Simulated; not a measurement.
The numbers below are computed, except where a source is named.
All-electron atom: Md3+ in [Rn] 5f10 7p2 (not the ground configuration). Level of theory: scalar-relativistic Kohn-Sham, PBE, spin-polarised, spherical densities, finite nucleus; open shells are filled with parallel spins first (spin-orbit coupling, left out, can overturn this in heavy ions); Fermi nuclear charge, rms radius 5.89 fm (estimated from 0.836 A^(1/3) + 0.57 fm) (a radial shooting solver on a logarithmic mesh with Libxc functionals).

X-ray form factor f0, the Fourier transform of the density (f0(0) = 98):

| sin(theta)/lambda (1/angstrom) | f0 (electrons) |
|---|---|
| 0.05 | 96.835 |
| 0.1 | 93.816 |
| 0.15 | 89.860 |
| 0.2 | 85.573 |
| 0.25 | 81.161 |
| 0.3 | 76.719 |
| 0.4 | 68.279 |
| 0.5 | 61.099 |
| 0.6 | 55.248 |
| 0.8 | 46.294 |
| 1 | 39.637 |
| 1.25 | 33.314 |
| 1.5 | 28.290 |
| 2 | 20.625 |

Cost: the run behind this needed 0.45 s of wall time on one thread (processor not recorded).
